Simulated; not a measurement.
Spin states of [InCl2]+ ([Cl][In+][Cl]). Each multiplicity (1, 3) was relaxed separately from this start (or a copy with other small noise):

```xyz
3

In    -0.0042     0.0003    -0.0023
Cl     1.6203     0.3941    -1.5717
Cl    -1.6161    -0.3944     1.5740
```

Charge 1. Energies are electronic, without zero-point terms. Only these multiplicities were tried. The multiplicity alone is fixed; the spatial state is the one that the search reached.

Problem. What spin state does PBE0/def2-TZVP with def2 ECPs (unrestricted) prefer here?

Solution. Singlet < triplet. The singlet lies lowest; the triplet follows 53.3 kcal/mol above it.

```json
[
 {"state": "singlet", "ΔE (kcal/mol)": "0.0", "<S²>": "0.00", "point group": "D∞h", "bonding": "same bonds, linear", "Hessian": "minimum"},
 {"state": "triplet", "ΔE (kcal/mol)": "53.3", "<S²>": "2.01", "point group": "C2v", "bonding": "same bonds, bent, 69°, with the ligands Cl···Cl only 2.74 Å apart", "Hessian": "minimum"}
]
```

- singlet: distances In1–Cl2 2.203 Å, In1–Cl3 2.203 Å; angles at In1 180°.
- triplet: distances In1–Cl2 2.425 Å, In1–Cl3 2.425 Å; angles at In1 69°.

Spin–orbit coupling is left out, which matters for heavy atoms.
